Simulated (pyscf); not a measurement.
A first-order saddle from PySCF, ωB97X-D3(BJ)/def2-SVP:

```xyz
10

C      0.7862    -0.5700    -0.0040
C     -0.4584    -0.1244     1.0801
B      0.5322     0.9628     0.4227
H     -0.0925    -1.2594     0.6184
H      1.6400    -1.0973     0.4323
H      0.4661    -0.8934    -0.9992
H     -0.3069    -0.4008     2.1280
H     -1.4807    -0.1969     0.6966
H      1.3584     1.4277     1.1802
H      0.0322     1.6581    -0.4371
```
Charge 0, spin multiplicity 1.

Surface: singlet, charge 0. Lowest wavenumbers (cm⁻¹): 676i, 500, 625, 733, 753.

### Question
What reaction is this the transition state of?

### Answer
`[BH2][CH2][CH3]` <-> `[BH2][CH2][CH3]`, a concerted two-bond exchange read from left to right: C–H, B–C broken and B–C, C–H formed. At CCSD(T)/def2-TZVPP + ΔMP2(QZVPP) it lies +41.4 kcal/mol from the left side and +41.4 kcal/mol from the right (each side as separated species at their lowest minima found). On the reactant side the descent ends in a point that may be a rotor saddle (no frequency run), 1.2 kcal/mol over the lowest minimum found and 40.4 kcal/mol under the saddle at ωB97X-D3(BJ)/def2-TZVP. On the product side the descent ends in a point that may be a rotor saddle (no frequency run), 1.2 kcal/mol over the lowest minimum found and 40.4 kcal/mol under the saddle at ωB97X-D3(BJ)/def2-TZVP. H₂B–CH₂–CH₃ lies 15.0 kcal/mol over its isomer H₃C–BH–CH₃ (electronic energy, ωB97M-D3(BJ)/def2-TZVP). Another saddle between the same species, by other bonds, lies lower (22.8 kcal/mol against 40.4 kcal/mol at ωB97M-D3(BJ)/def2-TZVP). The CCSD(T) − MP2 part came from the unnamed code, without density fitting, on the same reference.
